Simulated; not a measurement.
Reactions of `CC(O)SP`.

Computed with an electronic-structure code on PBE0-D4/def2-TZVP structures; ΔE is electronic, products minus reactants. CBS: MP2 limit from def2 TZ/QZ plus the TZ coupled-cluster correction, frozen cores. This one scheme is used for every species. DFT in def2-TZVPP. B3LYP here is the variant with VWN-RPA as its local correlation; programs differ in this. One conformer a species, not always the lowest.

```json
{"reaction": "`CC(O)SP` + `N[SiH2]CF` → `FC[SiH2]NP` + `CC(O)S`", "B3LYP-D4 (eV)": "0.45", "CCSD(T)/CBS(def2) (eV)": "0.44"}
{"reaction": "`CC(O)SP` + `N=C=O` → `O=C=NP` + `CC(O)S`", "B3LYP-D4 (eV)": "0.35", "CCSD(T)/CBS(def2) (eV)": "0.38"}
{"reaction": "`CC(O)SP` + H₂ → `OCSP` + CH₄", "B3LYP-D4 (eV)": "-0.54", "CCSD(T)/CBS(def2) (eV)": "-0.48"}
{"reaction": "`CC(O)SP` + `N=C(F)F` → `FC(F)=NP` + `CC(O)S`", "B3LYP-D4 (eV)": "0.50", "CCSD(T)/CBS(def2) (eV)": "0.53"}
```

Largest T1 diagnostic: 0.018, for `N=C=O`.

Wall times of runs on species here: PBE0-D4/def2-TZVP vibrational analysis (11 runs), 0.15 s to 4.5 min each. They ran on 2 to 4 threads of various Arm Neoverse and Intel Xeon processors (where recorded). Some shared hosts; development build.
